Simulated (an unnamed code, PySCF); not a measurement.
The pair A = NH3 (SMILES N) (first 4 atoms), B = CHF3 (SMILES FC(F)F); geometry from B3LYP-D3(BJ)/def2-TZVP.
(charge 0, multiplicity 1):
```xyz
9

N     -0.07332    -0.09998     0.02945
H      0.71955    -0.60630    -0.34933
H     -0.91135    -0.58100    -0.27843
H     -0.07790     0.81735    -0.40295
F      1.28536     0.47926     3.79075
C      0.06228     0.10192     3.37484
F     -0.82741     0.99873     3.83906
F     -0.21737    -1.08793     3.93821
H      0.02154     0.03819     2.28541
```

Cores are frozen in the correlated methods. Rows in 6-31G* carry no dispersion term and start afresh at each structure (6-31G* with six Cartesian d functions).

The values were computed with the unnamed code; PySCF for 6-31G* rows. Each number belongs to the level named beside it.

Total energies (hartree), monomers frozen at their geometry in the pair:

```json
[
 {"structure": "AB", "HF/aug-cc-pVDZ": "-393.0251752", "B3LYP/6-31G*": "-394.7819904", "CCSD(T)/aug-cc-pVDZ": "-394.0270470"},
 {"structure": "A in the pair's basis", "HF/aug-cc-pVDZ": "-56.2058271", "B3LYP/6-31G*": "-56.5489786", "CCSD(T)/aug-cc-pVDZ": "-56.4265489"},
 {"structure": "B in the pair's basis", "HF/aug-cc-pVDZ": "-336.8138937", "B3LYP/6-31G*": "-338.2258808", "CCSD(T)/aug-cc-pVDZ": "-337.5942677"},
 {"structure": "A", "HF/aug-cc-pVDZ": "-56.2053179", "B3LYP/6-31G*": "-56.5478045", "CCSD(T)/aug-cc-pVDZ": "-56.4252875"},
 {"structure": "B", "HF/aug-cc-pVDZ": "-336.8134744", "B3LYP/6-31G*": "-338.2257978", "CCSD(T)/aug-cc-pVDZ": "-337.5933386"}
]
```

Task: Work out the interaction energy without and with the counterpoise correction, and the superposition error, for each level.

Result: 
E(AB) − E(A) − E(B), times 627.509 kcal/mol, with the monomers in their own basis and then in the pair's basis:
- HF/aug-cc-pVDZ: -4.01 uncorrected, -3.42 corrected; the monomers gain 0.58 kcal/mol from borrowed functions
- B3LYP/6-31G*: -5.26 uncorrected, -4.47 corrected; the monomers gain 0.79 kcal/mol from borrowed functions
- CCSD(T)/aug-cc-pVDZ: -5.28 uncorrected, -3.91 corrected; the monomers gain 1.37 kcal/mol from borrowed functions
